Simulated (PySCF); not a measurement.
## Broadened absorption spectrum of [W(SMe)(CO)5]-

Species: [W(SMe)(CO)5]-, C₆H₃O₅SW (charge -1 and singlet state).
SMILES: `C[S][W-](<-[C-]#[O+])(<-[C-]#[O+])(<-[C-]#[O+])(<-[C-]#[O+])<-[C-]#[O+]`

Computed, not measured: PySCF, TDDFT PBE0/def2-SVPD, vertical, gas phase, core orbitals frozen in the response, def2 core potentials past Kr. Isolated species at its PBE0-D3(BJ)/def2-SVP geometry, gas phase. Spin–orbit coupling is left out.

Each state is given a Gaussian of 0.5 eV full width at half maximum, with ε(max) = 2.175×10⁸ f / Δν̃ (Δν̃ the width in cm⁻¹). The cross-section is σ = 3.8235×10⁻²¹ ε cm², given in Mb (10⁻¹⁸ cm²). The width is an assumption, not a result. The curve ends short of the highest state used, and states not computed would add to its high-energy end.

| λ (nm) | σ (Mb) |
| --- | --- |
| 378.9 | 2.93 |
| 390.2 | 2.55 |
| 401.6 | 1.96 |
| 412.9 | 1.48 |
| 424.2 | 1.21 |
| 435.5 | 1.12 |
| 446.9 | 1.14 |
| 458.2 | 1.17 |
| 469.5 | 1.17 |
| 480.9 | 1.12 |
| 492.2 | 1.05 |
| 503.5 | 0.95 |
| 514.8 | 0.85 |
| 526.2 | 0.75 |
| 537.5 | 0.65 |
| 548.8 | 0.56 |
| 560.1 | 0.46 |
| 571.5 | 0.38 |
| 582.8 | 0.30 |
| 594.1 | 0.24 |
| 605.4 | 0.18 |
| 616.8 | 0.14 |
| 628.1 | 0.10 |
| 639.4 | 0.08 |
| 650.7 | 0.05 |
| 662.1 | 0.04 |
| 673.4 | 0.03 |
| 684.7 | 0.02 |
| 696.1 | 0.01 |
| 707.4 | 0.01 |
| 718.7 | 0.01 |
| 730.0 | 0.00 |
| 741.4 | 0.00 |
| 752.7 | 0.00 |
| 764.0 | 0.00 |
| 775.3 | 0.00 |

Task: Where are the band maxima, and which computed states make them?

Result: 463 nm (2.67 eV), ε about 310, made up of S1 (13%) and S3 (83%) (hardly more than a shoulder) (ε in L mol⁻¹ cm⁻¹; maxima over ε = 5, shares over 10%). At its high-energy end, 3.27 eV, the curve is still rising (ε about 770, from S5 and S6). The states used: S1 2.35 eV (f 0.0023); S2 2.62 eV (f 0.0000); S3 2.69 eV (f 0.0047); S4 3.12 eV (f 0.0005); S5 3.28 eV (f 0.010); S6 3.39 eV (f 0.0037); S7 3.41 eV (f 0.0000); S8 3.57 eV (f 0.0002); S9 3.79 eV (f 0.0018); S10 3.87 eV (f 0.0004).

Task: What would ε be at 2.67 eV, the highest of these maxima, with half the width (0.25 eV)?

Result: About 501 L mol⁻¹ cm⁻¹ against 306, a factor of about 1.6; a lone state at its own centre would give exactly 2.

Task: Does any computed singlet lie in the visible range?

Result: 4 computed singlets (S1 to S4) lie in the visible range (380 to 750 nm), the largest f among them at 460 nm, f = 0.0047; light of that wavelength is blue, and its complementary colour is yellow; a Tamm–Dancoff triplet lies at 596 nm, without intensity as long as spin–orbit coupling is left out.

Task: On this curve, what absorbance would a 10⁻⁵ mol/L sample give at 450 nm over a 1 cm path?

Result: 450 nm is 2.755 eV, where ε is about 300 L mol⁻¹ cm⁻¹, so A = ε c l ≈ 0.003 (Beer–Lambert, with the gas-phase spectrum and the assumed width).

No detachment energy is given for this anion; states above it aren't bound, and a finite basis only mimics them.

The TDDFT PBE0/def2-SVPD run behind this (16 atoms in its input) needed 5.4 min (wall time) on one thread of AMD EPYC, with a peak memory of 1.6 GiB. The host was shared, so the time is rough.
